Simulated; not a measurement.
## Nudged elastic band run: ClFH₅NSi

input.yaml

```yaml
crystal:
  periodic: [false, false, false]
  atoms:
    - { symbol: Si, position_ang: [0.258028, 0.035976, -0.12197] }
    - { symbol: Cl, position_ang: [0.186648, -0.122492, 2.013239] }
    - { symbol: H, position_ang: [1.684875, 0.274591, -0.445109] }
    - { symbol: "N", position_ang: [-0.685963, 1.323882, -0.731445] }
    - { symbol: H, position_ang: [-1.685572, 1.302423, -0.537003] }
    - { symbol: H, position_ang: [-0.324011, 2.27276, -0.714777] }
    - { symbol: H, position_ang: [-0.243361, -1.271605, -0.598687] }
    - { symbol: F, position_ang: [-2.726246, 0.194698, 1.09695] }
    - { symbol: H, position_ang: [-1.992799, 0.119266, 1.676301] }
basis:
  gaussian: { orbitals: def2-SVP }
hamiltonian:
  xc: b3lyp
neb:
  order_check: false
  images: 5
  f_tol: 0.05
  max_iterations: 60
  final_atoms:
    - { symbol: Si, position_ang: [-0.29637619, -0.25652192, -0.49982976] }
    - { symbol: Cl, position_ang: [-0.81391843, 1.32663267, 2.9519492] }
    - { symbol: H, position_ang: [1.12335112, -0.43497698, -0.1194653] }
    - { symbol: "N", position_ang: [-0.65007028, 1.39749399, -0.73670021] }
    - { symbol: H, position_ang: [-1.47850127, 1.68242654, -1.25039671] }
    - { symbol: H, position_ang: [-0.4056386, 2.08125892, -0.02458367] }
    - { symbol: H, position_ang: [-0.69858447, -1.00929266, -1.71094579] }
    - { symbol: F, position_ang: [-1.15580734, -0.9264212, 0.75009254] }
    - { symbol: H, position_ang: [-1.15285554, 0.26889964, 2.2773787] }
  initial_path:
    images:
      - { positions_ang: [[0.258028, 0.035976, -0.12197], [0.186648, -0.122492, 2.013239], [1.684875, 0.274591, -0.445109], [-0.685963, 1.323882, -0.731445], [-1.685572, 1.302423, -0.537003], [-0.324011, 2.27276, -0.714777], [-0.243361, -1.271605, -0.598687], [-2.726246, 0.194698, 1.09695], [-1.992799, 0.119266, 1.676301]] }
      - { positions_ang: [[0.17709842, 0.02886318, -0.07580916], [0.10334609, -0.08297008, 2.1738928], [1.59205528, 0.19898333, -0.4386193], [-0.74207319, 1.37776495, -0.6897731], [-1.74488218, 1.33851888, -0.66526857], [-0.33329903, 2.32106355, -0.69454284], [-0.37249927, -1.24358562, -0.56559365], [-2.41613272, 0.12038445, 0.91635004], [-1.79201439, 0.07047637, 1.6768628]] }
      - { positions_ang: [[0.09616884, 0.02175036, -0.02964833], [0.02004419, -0.04344817, 2.33454659], [1.49923556, 0.12337565, -0.4321296], [-0.79818339, 1.43164791, -0.64810121], [-1.80419237, 1.37461476, -0.79353415], [-0.34258706, 2.3693671, -0.67430869], [-0.50163754, -1.21556624, -0.5325003], [-2.10601945, 0.04607089, 0.73575009], [-1.59122979, 0.02168674, 1.67742459]] }
      - { positions_ang: [[0.01523926, 0.01463753, 0.01651251], [-0.06325772, -0.00392625, 2.49520039], [1.40641585, 0.04776798, -0.4256399], [-0.85429358, 1.48553086, -0.60642931], [-1.86350255, 1.41071064, -0.92179972], [-0.35187509, 2.41767065, -0.65407453], [-0.63077582, -1.18754686, -0.49940695], [-1.79590617, -0.02824266, 0.55515013], [-1.39044518, -0.02710289, 1.67798639]] }
      - { positions_ang: [[-0.08863256, -0.07574895, -0.15560158], [-0.31347796, 0.43959339, 2.64744999], [1.31206094, -0.11314701, -0.3235817], [-0.78621915, 1.45618524, -0.64985295], [-1.73516879, 1.50128261, -1.03133205], [-0.36979626, 2.30553341, -0.44424425], [-0.6533787, -1.12812879, -0.90325323], [-1.58253989, -0.32763551, 0.62013093], [-1.31124864, 0.07156462, 1.87778383]] }
      - { positions_ang: [[-0.19250437, -0.16613544, -0.32771567], [-0.56369819, 0.88311303, 2.7996996], [1.21770603, -0.274062, -0.2215235], [-0.71814471, 1.42683961, -0.69327658], [-1.60683503, 1.59185458, -1.14086438], [-0.38771743, 2.19339616, -0.23441396], [-0.67598158, -1.06871073, -1.30709951], [-1.36917362, -0.62702835, 0.68511173], [-1.23205209, 0.17023213, 2.07758127]] }
      - { positions_ang: [[-0.29637619, -0.25652192, -0.49982976], [-0.81391843, 1.32663267, 2.9519492], [1.12335112, -0.43497698, -0.1194653], [-0.65007028, 1.39749399, -0.73670021], [-1.47850127, 1.68242654, -1.25039671], [-0.4056386, 2.08125892, -0.02458367], [-0.69858447, -1.00929266, -1.71094579], [-1.15580734, -0.9264212, 0.75009254], [-1.15285554, 0.26889964, 2.2773787]] }
```

Run as:

```bash
$ dft run input.yaml --threads 2 --pin off --max-ram 3072MiB --backend cpu --events-out ev --progress --plain --runs-dir out
```

Output, in part (warnings, iteration lines, the closing report on the highest movable image, with atoms numbered from 0):

```
NEB end point (image 0): max|allowed force component| = 2.587e-2 eV/Å (the criterion of neb.relax_end_points is 1.000e-2)
NEB end point (image 6): max|allowed force component| = 6.060e-3 eV/Å (the criterion of neb.relax_end_points is 1.000e-2)
NEB iter   1: max|band force component| = 3.972e0 eV/Å  barrier→ = 2.8638 eV  barrier← = 3.2783 eV  Δτ_max = 0.2000 Å  (181 SCF iters)
NEB iter   2: max|band force component| = 2.016e0 eV/Å  barrier→ = 1.6087 eV  barrier← = 2.0232 eV  Δτ_max = 0.1953 Å  (142 SCF iters)
NEB iter   3: max|band force component| = 9.245e-1 eV/Å  barrier→ = 1.1896 eV  barrier← = 1.6041 eV  Δτ_max = 0.2000 Å  (141 SCF iters)
NEB iter   4: max|band force component| = 1.207e0 eV/Å  barrier→ = 0.9247 eV  barrier← = 1.3392 eV  Δτ_max = 0.1000 Å  (140 SCF iters)
NEB iter   5: max|band force component| = 9.853e-1 eV/Å  barrier→ = 0.9136 eV  barrier← = 1.3281 eV  Δτ_max = 0.0993 Å  (132 SCF iters)
NEB iter   6: max|band force component| = 6.094e-1 eV/Å  barrier→ = 0.9291 eV  barrier← = 1.3436 eV  Δτ_max = 0.0670 Å  (129 SCF iters)
NEB iter   7: max|band force component| = 5.805e-1 eV/Å  barrier→ = 0.9084 eV  barrier← = 1.3229 eV  CI = image 2  Δτ_max = 0.1001 Å  (129 SCF iters)
NEB iter   8: max|band force component| = 6.278e-1 eV/Å  barrier→ = 1.0395 eV  barrier← = 1.4540 eV  CI = image 2  Δτ_max = 0.1005 Å  (130 SCF iters)
NEB iter   9: max|band force component| = 3.248e-1 eV/Å  barrier→ = 1.1188 eV  barrier← = 1.5333 eV  CI = image 2  Δτ_max = 0.0996 Å  (130 SCF iters)
NEB iter  10: max|band force component| = 3.491e-1 eV/Å  barrier→ = 1.0955 eV  barrier← = 1.5100 eV  CI = image 2  Δτ_max = 0.0500 Å  (125 SCF iters)
NEB iter  11: max|band force component| = 1.555e-1 eV/Å  barrier→ = 1.0837 eV  barrier← = 1.4983 eV  CI = image 2  Δτ_max = 0.0998 Å  (123 SCF iters)
NEB iter  12: max|band force component| = 1.511e-1 eV/Å  barrier→ = 1.0687 eV  barrier← = 1.4832 eV  CI = image 2  Δτ_max = 0.0998 Å  (126 SCF iters)
NEB iter  13: max|band force component| = 2.743e-1 eV/Å  barrier→ = 1.0585 eV  barrier← = 1.4731 eV  CI = image 2  Δτ_max = 0.0501 Å  (125 SCF iters)
NEB iter  14: max|band force component| = 1.109e-1 eV/Å  barrier→ = 1.0551 eV  barrier← = 1.4697 eV  CI = image 2  Δτ_max = 0.0995 Å  (119 SCF iters)
NEB iter  15: max|band force component| = 1.052e-1 eV/Å  barrier→ = 1.0518 eV  barrier← = 1.4664 eV  CI = image 2  Δτ_max = 0.0994 Å  (125 SCF iters)
NEB iter  16: max|band force component| = 7.316e-2 eV/Å  barrier→ = 1.0507 eV  barrier← = 1.4652 eV  CI = image 2  Δτ_max = 0.0810 Å  (120 SCF iters)
NEB iter  17: max|band force component| = 5.487e-2 eV/Å  barrier→ = 1.0502 eV  barrier← = 1.4647 eV  CI = image 2  Δτ_max = 0.0551 Å  (121 SCF iters)
NEB iter  18: max|band force component| = 7.175e-2 eV/Å  barrier→ = 1.0500 eV  barrier← = 1.4645 eV  CI = image 2  Δτ_max = 0.0275 Å  (118 SCF iters)
NEB iter  19: max|band force component| = 5.315e-2 eV/Å  barrier→ = 1.0499 eV  barrier← = 1.4644 eV  CI = image 2  Δτ_max = 0.0277 Å  (117 SCF iters)
NEB iter  20: max|band force component| = 1.803e-1 eV/Å  barrier→ = 1.0499 eV  barrier← = 1.4644 eV  CI = image 2  Δτ_max = 0.0138 Å  (119 SCF iters)
NEB iter  21: max|band force component| = 5.555e-2 eV/Å  barrier→ = 1.0498 eV  barrier← = 1.4644 eV  CI = image 2  Δτ_max = 0.0276 Å  (114 SCF iters)
NEB iter  22: max|band force component| = 3.357e-2 eV/Å  barrier→ = 1.0498 eV  barrier← = 1.4644 eV  CI = image 2  Δτ_max = 0.0000 Å  (238 SCF iters)
Total energy: -24680.98051741 eV, -907.0093046454 hartree
Atom 0 at    -0.248503     0.095623    -0.040888 Å, force    -0.000142     0.001442    -0.001345 eV/Å
Atom 1 at     0.041017    -0.302020     2.476681 Å, force    -0.000842     0.000023     0.001018 eV/Å
Atom 2 at     1.214346     0.367114    -0.017038 Å, force    -0.000178    -0.000241     0.000050 eV/Å
Atom 3 at    -0.812874     1.501291    -0.825080 Å, force    -0.002359     0.001473    -0.001136 eV/Å
Atom 4 at    -1.789644     1.750480    -0.935442 Å, force     0.000386    -0.000769     0.000371 eV/Å
Atom 5 at    -0.170926     2.220173    -1.138077 Å, force     0.001665    -0.001276     0.000832 eV/Å
Atom 6 at    -0.465421    -1.261408    -0.590673 Å, force    -0.000141    -0.000016     0.000018 eV/Å
Atom 7 at    -1.932398    -0.036811     0.860116 Å, force    -0.000246    -0.000335    -0.001116 eV/Å
Atom 8 at    -1.363996    -0.204944     1.847900 Å, force     0.001858    -0.000302     0.001309 eV/Å
Dipole moment:    -0.143137     0.341718    -0.422234 e Å
```

The run converged. A vibrational analysis at the climbing image gives one clearly imaginary mode, 529i cm⁻¹: a first-order saddle point. The orbitals stay closed-shell, which can raise the energy where a bond breaks towards radicals; this wasn't checked here.

Final band (atoms are numbered from 1 in the order of the input):

```csv
image,path coordinate (Å),energy (kJ/mol),Si1–Cl2 (Å),F8–H9 (Å),Si1–F8 (Å)
0,0.00,0.0,2.14,0.94,3.23
1,0.92,21.6,2.19,0.95,2.62
2,1.84,101.3,2.57,1.15,1.91
3,3.03,-8.1,3.44,1.69,1.67
4,4.23,-35.1,4.08,1.90,1.66
5,5.42,-37.4,3.97,1.91,1.66
6,6.61,-40.0,3.83,1.94,1.66
```

Time of the run: 3 min on 2 threads of Arm Neoverse V2 (shared host), peak memory 0.19 GiB.
